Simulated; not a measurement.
Coulomb parameter of the 4f shell of the erbium ion Er2+ in the model configuration [Xe] 4f10 6p2, as a second difference U = [E(n + 0.5) + E(n - 0.5) - 2 E(n)] / (0.5)^2 with all orbitals relaxed. "Bare": the charge of the atom changes with n. "Screened": the 6p shell takes up the change at fixed total charge, which measures U(4f,4f) + U(6p,6p) - 2 U(4f,6p). All-electron calculation, scalar-relativistic Kohn-Sham, r2SCAN, spin-unpolarised, spherical densities, finite nucleus; meta-GGA in the generalised Kohn-Sham scheme; Fermi nuclear charge, rms radius 5.2516 fm. Program: a radial shooting solver on a logarithmic mesh with Libxc functionals. Estimate both.

Answer. U(bare) = 19.874 eV, U(screened by 6p) = 10.454 eV, against the Slater integral F0(4f,4f) = 34.580 eV with frozen orbitals.

Run times: 5 timed runs behind this took 0.09 to 0.1 s of wall time each (median 0.1 s), on one thread (processor not recorded).
